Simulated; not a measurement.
The numbers below are computed, except where a source is named.
Q: Spin polarisation of the 5f3 shell in U3+. Start: [Rn] 5f(up 1.5, down 1.5); electrons of 5f are moved from spin down to spin up, other shells keep equal spins. Code: a radial shooting solver on a logarithmic mesh with Libxc functionals. Model: non-relativistic Kohn-Sham, LDA (Slater exchange, Perdew-Wang correlation), spin-polarised, spherical densities, point nucleus. Estimate the energy gained and the exchange splitting at a moment of 3 Bohr magnetons.

A: At moment 3 the spin-polarisation energy is -1.257 eV and the 5f exchange splitting 1.678 eV, that is 0.559 eV per Bohr magneton; E = -I m^2/4 would give I = 0.559 eV.

Of two timed runs behind this, the shorter took 0.24 s of wall time and the longer 0.25 s, on one thread (processor not recorded).
